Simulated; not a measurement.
A nudged elastic band was laid between two geometries of CH7NSeSi (11 atoms, charge 0, multiplicity 1).

Computed with RKS B3LYP-D4/def2-SVP.

```
movable images  : 9
climbing image  : yes
spring          : 5.0 eV/Å²
optimiser       : quadratic models (default)
start path      : through a guess of the saddle point
force threshold : 0.05 eV/Å
iteration limit : 47
end points      : relaxed
```

Image 0:

```xyz
11
Properties=species:S:1:pos:R:3
N -1.219 1.174 -0.462
Si -0.648 -0.036 0.638
C 1.221 -0.170 0.412
Se 1.700 -0.649 -1.455
H -0.977 1.075 -1.444
H -2.154 1.555 -0.355
H -1.201 -1.421 0.462
H -0.998 0.412 2.019
H 1.688 0.815 0.565
H 1.700 -0.883 1.099
H 0.956 -1.927 -1.459
```

Image 10:

```xyz
11
Properties=species:S:1:pos:R:3
N -1.233 0.966 -0.034
Si -0.558 -0.410 1.314
C 1.243 -0.347 0.553
Se 1.470 -0.254 -1.433
H -0.650 0.885 -0.891
H -2.212 0.807 -0.282
H -1.071 -1.512 0.375
H -1.156 1.924 0.315
H 1.799 0.537 0.907
H 1.810 -1.223 0.907
H 0.622 -1.430 -1.711
```

(1) What changes between the two ends?

(2) Give the energies along the band, and the barrier.

(3) What is the geometry of the highest image?

The band took 10 iterations and of the order of 11 core-minutes.

Results:

(1) Bonds broken: Si2–H8. Bonds formed: N1–H8.

(2) The run converged. The highest image is number 5 of 0 to 10, 289.4 kJ/mol above the first end and 168.5 kJ/mol above the last; the last end lies 120.9 kJ/mol above the first. Neighbouring images differ by up to 1.3 eV, so the band resolves the path poorly. A vibrational analysis at the climbing image gives one clearly imaginary mode, 1536i cm⁻¹: a first-order saddle point. The orbitals stay closed-shell, which can raise the energy where a bond breaks towards radicals; this wasn't checked here.

| image | path coordinate (Å) | energy (kJ/mol) | Si2–H8 (Å) | N1–H8 (Å) |
| --- | --- | --- | --- | --- |
| 0 | 0.00 | 0.0 | 1.49 | 2.60 |
| 1 | 0.42 | 0.9 | 1.49 | 2.62 |
| 2 | 0.85 | 10.7 | 1.49 | 2.51 |
| 3 | 1.27 | 68.6 | 1.49 | 2.20 |
| 4 | 1.70 | 195.8 | 1.51 | 1.80 |
| 5 | 2.12 | 289.4 | 1.64 | 1.39 |
| 6 | 2.45 | 224.6 | 1.85 | 1.11 |
| 7 | 2.78 | 159.3 | 2.17 | 1.02 |
| 8 | 3.11 | 131.8 | 2.44 | 1.02 |
| 9 | 3.44 | 122.6 | 2.57 | 1.02 |
| 10 | 3.77 | 120.9 | 2.61 | 1.02 |

(3) 
```xyz
11
Properties=species:S:1:pos:R:3
N -1.219 1.035 -0.266
Si -0.612 -0.251 0.984
C 1.230 -0.281 0.484
Se 1.574 -0.508 -1.464
H -0.651 1.256 -1.096
H -2.218 1.095 -0.458
H -1.140 -1.615 0.594
H -1.117 1.301 1.097
H 1.705 0.683 0.725
H 1.784 -1.059 1.029
H 0.730 -1.713 -1.608
```

Run time: 5.7 min on 2 threads of Arm Neoverse V1, with other jobs on the host, peak memory 0.3 GiB.
